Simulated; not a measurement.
All-electron atom: B4+ in 1s1 (the NIST ground configuration). All-electron calculation, scalar-relativistic Kohn-Sham, r2SCAN, spin-polarised, spherical densities, finite nucleus; open shells are filled with parallel spins first; meta-GGA in the generalised Kohn-Sham scheme; Fermi nuclear charge, rms radius 2.406 fm. Program: a radial shooting solver on a logarithmic mesh with Libxc functionals.

Normalised radial functions P(r) = r R(r), r in bohr:

| r | 1s up |
|---|---|
| 0.01259 | 0.2654 |
| 0.01465 | 0.3058 |
| 0.01706 | 0.3517 |
| 0.01986 | 0.4037 |
| 0.02312 | 0.4623 |
| 0.02691 | 0.5280 |
| 0.03133 | 0.6011 |
| 0.03648 | 0.6819 |
| 0.04246 | 0.7703 |
| 0.04943 | 0.8658 |
| 0.05755 | 0.9676 |
| 0.067 | 1.0741 |
| 0.07737 | 1.1774 |
| 0.09007 | 1.2858 |
| 0.1049 | 1.3896 |
| 0.1221 | 1.4836 |
| 0.1421 | 1.5617 |
| 0.1654 | 1.6170 |
| 0.1926 | 1.6426 |
| 0.2242 | 1.6319 |
| 0.261 | 1.5799 |
| 0.3039 | 1.4843 |
| 0.3538 | 1.3467 |
| 0.4118 | 1.1733 |
| 0.4756 | 0.9860 |
| 0.5537 | 0.7782 |
| 0.6446 | 0.5766 |
| 0.7504 | 0.3970 |
| 0.8736 | 0.2511 |
| 1.017 | 0.1439 |
| 1.184 | 0.0735 |

1s up: eigenvalue -312.15 eV, 0 radial nodes, <r> = 0.300 bohr, 90 % of the charge inside 0.534 bohr.

The calculation behind this took 0.02 s (wall time) on one thread (processor not recorded).
